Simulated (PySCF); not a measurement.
Intended: B (SMILES [B]), doublet, MP2/def2-SV(P) in PySCF.

The PySCF input:
```python
from pyscf import gto, scf, mp

mol = gto.Mole()
mol.atom = '''
    B     0.00000000    0.00000000    0.00000000
'''
mol.basis = 'def2-sv(p)'
mol.spin = 1
mol.verbose = 4
mol.build()

mf = scf.UHF(mol)
mf.max_cycle = 2
mf.kernel()

pt = mp.MP2(mf)
pt.kernel()
print('E(MP2) = %.10f' % pt.e_tot)
```

What the program printed (banner, timings and long lists left out):

```
[INPUT] Symbol           X                Y                Z      unit          X                Y                Z       unit  Magmom
[INPUT]  1 B      0.000000000000   0.000000000000   0.000000000000 AA    0.000000000000   0.000000000000   0.000000000000 Bohr   0.0

nuclear repulsion = 0
number of shells = 6
number of NR pGTOs = 24
number of NR cGTOs = 14
basis = def2-sv(p)
ecp = {}

******** <class 'pyscf.scf.uhf.UHF'> ********
method = UHF
initial guess = minao
damping factor = 0
level_shift factor = 0
DIIS = <class 'pyscf.scf.diis.CDIIS'>
diis_start_cycle = 1
diis_space = 8
diis_damp = 0
SCF conv_tol = 1e-09
SCF conv_tol_grad = None
SCF max_cycles = 2
direct_scf = True
direct_scf_tol = 1e-13
number electrons alpha = 3  beta = 2
Set gradient conv threshold to 3.16228e-05
init E= -24.3079745627423

cycle= 1 E= -24.4785800268005  delta_E= -0.171  |g|= 0.104  |ddm|= 0.679
cycle= 2 E= -24.4963472867946  delta_E= -0.0178  |g|= 0.0429  |ddm|= 0.224
SCF not converged.
SCF energy = -24.4963472867946 after 2 cycles  <S^2> = 0.75143318  2S+1 = 2.0014327

******** <class 'pyscf.mp.ump2.UMP2'> ********
nocc = (np.int64(3), np.int64(2)), nmo = (14, 14)
Init E(MP2) = -0.0379884105822563
cycle = 1  E_corr(MP2) = -0.0375633143706956  dE = 0.000425096212  norm(t2) = 0.00259285
cycle = 2  E_corr(MP2) = -0.037573476942983  dE = -1.01625723e-05  norm(t2) = 6.21725e-05
cycle = 3  E_corr(MP2) = -0.0375732823555996  dE = 1.94587383e-07  norm(t2) = 1.41793e-06
cycle = 4  E_corr(MP2) = -0.0375732836674343  dE = -1.31183474e-09  norm(t2) = 1.70697e-08
E(UMP2) = -24.533920570462  E_corr = -0.0375732836674343
E(SCS-UMP2) = -24.5392497726025  E_corr = -0.0429024858078825
E_corr(same-spin) = -0.00252167837658313
E_corr(oppo-spin) = -0.0350516052908512
E(MP2) = -24.5339205705
```

Q: Diagnose this run.

A: The correlated step ran on an unconverged SCF. The run doesn't converge: `SCF not converged.`. Mend: converge the SCF first.
```diff
 mf = scf.UHF(mol)
-mf.max_cycle = 2
 mf.kernel()
```
The mended run converges to -24.53757 Eh.
